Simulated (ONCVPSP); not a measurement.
**Configuration tests for Sc (Z = 21) (ONCV)**

- Element: Sc
- Generator: ONCVPSP 4.0.1
- Type: optimised norm-conserving Vanderbilt (ONCV)
- Functional: PBE
- Relativity: scalar-relativistic
- Frozen core: [Ne]
- Valence charge: 11
- Reference configuration: 3s2 3p6 3d1 4s2
- Partial waves: 3s+4s: rc 2.05 bohr, ncon 4, nbas 8, qcut 6.5 1/bohr, 3 projectors, debl 1 Ha; 3p: rc 1.10 bohr, ncon 4, nbas 7, qcut 6.4 1/bohr, 2 projectors, debl 0.8 Ha; 3d: rc 1.45 bohr, ncon 4, nbas 9, qcut 6.3 1/bohr, 2 projectors, debl 0.5 Ha
- Local potential: polynomial inside 0.80 bohr (lpopt 3, dvloc0 0 Ha)
- Core correction: none

In the p channel the program set the typed energies aside and used -1.236, 0.250 Ha.

Energies are relative to the spin-unpolarised reference configuration 3s2 3p6 3d1 4s2; without spin polarisation the order of configurations can differ from experiment. Not all tests gave a result: 1 of 4 tests not solved or not reliable.

| valence configuration | charge | ΔE all-electron (eV) | error AE − PS (meV) |
| --- | --- | --- | --- |
| 3s2 3p6 3d1 4s1 | +1 | 6.897 | -0.6 |
| 3s2 3p6 3d1 4s0 | +2 | 19.665 | -2.5 |
| 3s2 3p6 3d1.5 4s1.5 | 0 | 0.680 | +1.7 |

Levels in the configuration 3s2 3p6 3d1 4s0:

```csv
level,all-electron (eV),pseudo (eV)
3s,-70.402,-70.444
3p,-48.951,-48.973
3d,-17.912,-17.919
```

Time and hardware: the ONCVPSP run behind this took 5.1 s of wall time on one thread (processor not recorded).
